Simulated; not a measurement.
The aim was a calculation of silicon monosulfide (SSi), singlet, at a GFN2-xTB geometry with HF/6-31G* in the program.

The input:
Input:
```yaml
crystal:
  periodic: [false, false, false]
  atoms:
    - {symbol: Si, position: [-0.00000000, -0.00000000, -1.06660351]}
    - {symbol: S, position_ang: [0.00000000, 0.00000000, 0.93327807]}
basis:
  gaussian:
    orbitals: 6-31G*
hamiltonian:
  xc: hf
```

The log (banner, timings and long lists left out):

```
Error: invalid value for `crystal.atoms`: an atom of a molecule in open space has symbol and position_ang alone
```

Question: Find the mistake and give the fix.

Answer: position was typed without its unit. The program stops before any SCF cycle: `Error: invalid value for 'crystal.atoms': an atom of a molecule in open space has symbol and position_ang alone`. Mend: position_ang.
```diff
   atoms:
-    - {symbol: Si, position: [-0.00000000, -0.00000000, -1.06660351]}
+    - {symbol: Si, position_ang: [-0.00000000, -0.00000000, -1.06660351]}
```
The mended run converges to -686.43738 Eh.
